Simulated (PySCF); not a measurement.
(LiMe)2 ring, C2H6Li2.
Bonds: Li1–C2, Li1–C4, C2–Li3, Li3–C4. Hydrogens: H5, H6, H7 on C2; H8, H9, H10 on C4.

Theory: PySCF 2.14.0, PBE0-D3(BJ)/def2-SVP geometry optimisation, gas phase.

Problem. List the bond lengths, angles and torsions at this level.

Solution. 
```
                   bond  length (bohr)
Li1–C2 and 3 like bonds          3.967
 C2–H5 and 5 like bonds          2.102
```

Bonds in one row agree within 0.02 bohr and their mean is given. A selection of angles:
```
     angle  degrees
 C2–Li1–C4    117.7
Li1–C2–Li3     62.3
 Li1–C2–H5    137.2
 Li1–C2–H6    115.5
 Li1–C2–H7     85.7
 Li3–C2–H5     88.5
 Li3–C2–H6    111.9
 Li3–C2–H7    139.8
  H5–C2–H6    103.8
  H5–C2–H7    101.4
 Li1–C4–H9    140.6
Li1–C4–H10     89.4
```

Torsions: C4–Li1–C2–Li3 0° (synperiplanar); C2–Li1–C4–Li3 0° (synperiplanar); Li1–C2–Li3–C4 0° (synperiplanar); C2–Li3–C4–Li1 0° (synperiplanar).

All 4 C–Li bonds measure 2.098 to 2.100 Å. The 4 heavy atoms lie in one plane (0.001 Å rms).

Point group: near C2h, missed by 0.14 Å at most; the miss may be what the optimiser left on a soft mode (Ci holds within 0.08 Å). Whether it is a minimum is left open (no frequencies).

Cost: the PBE0-D3(BJ)/def2-SVP geometry optimisation behind this (10 atoms in its input) took 12 s (wall time) on one thread (processor not recorded).
